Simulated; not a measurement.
Pb+, 81 electrons, occupied as [Xe] 4f14 5d10 6s1.5 6p1 7s0.5 (fractional occupations, a model configuration). All-electron calculation, Dirac Kohn-Sham, PBEsol, spin-unpolarised, spherical densities, finite nucleus; open shells fill j = l - 1/2 first; Fermi nuclear charge, rms radius 5.5012 fm. Program: a radial shooting solver on a logarithmic mesh with Libxc functionals.

Radial electron density D(r) = 4 pi r^2 rho(r):

```
   r/bohr * D(r) (the largest magnitude, 154, reaches the edge; | marks zero)
 0.001918 |          *
 0.002251 |             *
 0.002663 |                *
 0.003125 |                   *
 0.003697 |                       *
 0.004338 |                           *
 0.005132 |                               *
 0.006022 |                                   *
 0.007067 |                                      *
  0.00836 |                                         *
 0.009811 |                                          *
  0.01161 |                                          *
  0.01362 |                                         *
  0.01611 |                                       *
  0.01891 |                                     *
  0.02219 |                                     *
  0.02625 |                                       *
   0.0308 |                                           *
  0.03643 |                                                *
  0.04275 |                                                    *
  0.05058 |                                                      *
  0.05935 |                                                    *
  0.06965 |                                               *
  0.08239 |                                           *
  0.09669 |                                           *
   0.1144 |                                                *
   0.1342 |                                                   *
   0.1588 |                                                *
   0.1863 |                                       *
   0.2187 |                               *
   0.2587 |                            *
   0.3035 |                                *
   0.3591 |                                  *
   0.4214 |                              *
   0.4984 |                     *
   0.5849 |              *
   0.6864 |          *
    0.812 |        *
   0.9529 |       *
    1.127 |     *
    1.323 |    *
    1.565 |  *
    1.836 | *
    2.155 |*
    2.549 |*
    2.991 *
    3.539 *
    4.153 *
    4.912 *
    5.765 *
    6.765 *
    8.002 *
    9.391 *
    11.11 *
    13.04 *
```

D(r) has 4 maxima, at r = 0.0108, 0.0494, 0.137, 0.353 bohr, and minima at 0.0213, 0.0878, 0.251 bohr, inside which lie 2.04, 11.01, 30.08 electrons.

Timing: the calculation behind this took 0.2 s of wall time on one thread (processor not recorded).
